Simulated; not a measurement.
Isolated molecules relaxed with PBE0-D4/def2-TZVP; ΔE leaves out vibrations. CCSD(T)/CBS is the MP2 limit (def2-TZVPP, def2-QZVPP) plus CCSD(T) − MP2 in def2-TZVPP, frozen cores. DFT in def2-TZVPP. Each species was taken in one conformer, which may not be the lowest. Close contacts that the SMILES don't draw, and that count in the energies: H···Al 1.99 Å in `B[NH][AlH][Cl]`.

Reaction (redistribution): `B[NH][AlH][Cl]` + `[AlH2][SiH2]P` → `P[SiH2][AlH][Cl]` + `B[NH][AlH2]`

| level | ΔE (kJ/mol) | difference from CCSD(T)/CBS |
| --- | --- | --- |
| LDA (SPW92) | -0.8 | 10.8 |
| PBE-D4 | -9.0 | 2.6 |
| BLYP-D4 | -20.5 | -8.9 |
| PBE0 | -8.5 | 3.1 |
| BHLYP | -20.0 | -8.4 |
| CAM-B3LYP | -16.9 | -5.3 |
| LC-ωPBE | -5.6 | 6.0 |
| RPA@PBE/def2-TZVPP | -14.8 | -3.2 |
| CCSD(T)/def2-TZVPP | -12.6 | -1.0 |
| HF/def2-QZVPP | -26.9 | -15.3 |
| CCSD(T)/CBS | -11.6 | 0 |

Largest T1 diagnostic among the species: 0.014.

In def2-TZVPP, CCSD(T) changes the Hartree–Fock value by +14.6 kJ/mol (the triples alone add +1.6 kJ/mol) and MP2 changes it by +13.1 kJ/mol. Leaving LDA and LC-ωPBE aside and taking each functional with its dispersion term where it has one, the values, not all of them listed here, spread over 13.3 kJ/mol, from BLYP-D4 to r2SCAN-D4. LDA lies +8.2 kJ/mol from PBE without D4.

CCSD(T)/CBS has its own doubt, a few kJ/mol and more with outer-core shells, so smaller differences from it don't rank the levels.

Wall-clock times of runs on species here (8 to 9 atoms): BLYP-D4/def2-TZVPP single point (4 runs), 1.2 to 1.4 s each; PBE0-D4/def2-TZVPP single point (4 runs), 1.6 to 3.3 s each; MP2/def2-QZVPP single point (4 runs), 8.5 to 13 s each; PBE0-D4/def2-TZVP vibrational analysis (4 runs), 48 to 72 s each. They ran on 2 threads of various AMD EPYC, Arm Neoverse and Intel Xeon processors. The hosts were shared with other jobs. The program was a development build.
